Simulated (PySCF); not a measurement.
Al(F)(Cl)2(OH2) (AlCl2FH2O), SMILES O.[F][Al]([Cl])[Cl] (of its parts, which are bonded in the computed structure), neutral, multiplicity 1.

Coordinates come from a B3LYP-D3(BJ)/def2-SVP optimisation. The structure was generated by enumeration; whether it is a known compound was not checked.

All values below come from r2SCAN/def2-TZVP (PySCF).

The molecule is in vacuum.

Computed frontier levels, gap, dipole moment and polarisability:
```
Property                                                                                                        Result
---------------------------------------------------------------------------------------------  -----------------------
highest occupied level                                                                                        -7.80 eV
lowest empty level                                                                                            -1.08 eV
orbital gap                                                                                                    6.72 eV
dipole moment                                                                                                   5.08 D
quadrupole, principal values (traceless, Buckingham form, about the centre of nuclear charge)  -9.97, -7.14, 17.11 D·Å
mean static polarisability                                                                        50.4 bohr³ (7.46 Å³)
polarisability, principal values                                                                43.4, 49.4, 58.3 bohr³
```
